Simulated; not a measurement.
One change: `C[Se]B[SiH3]` becomes `C[Se]BCl`.

PBE0-D4/def2-TZVP geometries, multiplicity 1. Each molecule was computed in one conformer, which needn't be the lowest.

Scalar relativity is left out up to krypton.

| property | `C[Se]B[SiH3]` |
| --- | --- |
| HOMO energy (PBE0/def2-TZVPP) / eV | -7.57 |
| size of the dipole moment (B3LYP/def2-TZVPP) / D | 2.27 |
| HOMO energy (B3LYP/def2-TZVPP) / eV | -7.34 |
| ideal-gas entropy at 298 K and 1 bar (rigid rotor, harmonic PBE0-D4/def2-TZVP) / J/(mol·K) | 364 |
| HOMO–LUMO gap (B3LYP/def2-TZVPP) / eV | 5.50 |
| HOMO energy (PBE/def2-TZVPP) / eV | -6.55 |

Task: Give the same properties after the change, and the shifts. (Estimate.)

Result: Computed: 
```
                                                                                  property  `C[Se]BCl`  shift
                                                        HOMO energy (PBE0/def2-TZVPP) / eV       -7.31   0.26
                                          size of the dipole moment (B3LYP/def2-TZVPP) / D        2.27   0.00
                                                       HOMO energy (B3LYP/def2-TZVPP) / eV       -7.08   0.26
ideal-gas entropy at 298 K and 1 bar (rigid rotor, harmonic PBE0-D4/def2-TZVP) / J/(mol·K)         337    -27
                                                     HOMO–LUMO gap (B3LYP/def2-TZVPP) / eV        5.69   0.19
                                                         HOMO energy (PBE/def2-TZVPP) / eV       -6.24   0.31
```

With PBE0 the HOMO rises by 0.26 eV and the LUMO rises by 0.48 eV, so the gap widens by about 0.22 eV. PBE moves the HOMO by 0.31 eV and ωB97M-V by 0.28 eV. The zero-point energy changes by -60.5 kJ/mol with -9 modes. Dipoles are sizes alone; their direction can turn.

B3LYP here is the variant with VWN-RPA as its local correlation; programs differ in this.

Spin–orbit coupling is left out; it splits and shifts lone-pair levels of the heavy atoms by tenths of an eV.

Positive LUMOs are unbound, so they and the gaps depend on the basis.

Wall-clock times of runs on species here (8 to 11 atoms): PBE0-D4/def2-TZVPP single point (2 runs), 2.4 to 3.5 s each; B97M-V/def2-TZVPP single point (2 runs), 7 to 9 s each; wB97M-V/def2-TZVPP single point (2 runs), 8.5 to 12 s each; PBE0-D4/def2-TZVP relaxation (2 runs), 76 s to 2.1 min each; PBE0-D4/def2-TZVP vibrational analysis (2 runs), 91 s to 3.3 min each. They ran on 4 threads of AMD EPYC 7R43 or Arm Neoverse V1. The hosts were shared, and the program was a development build.
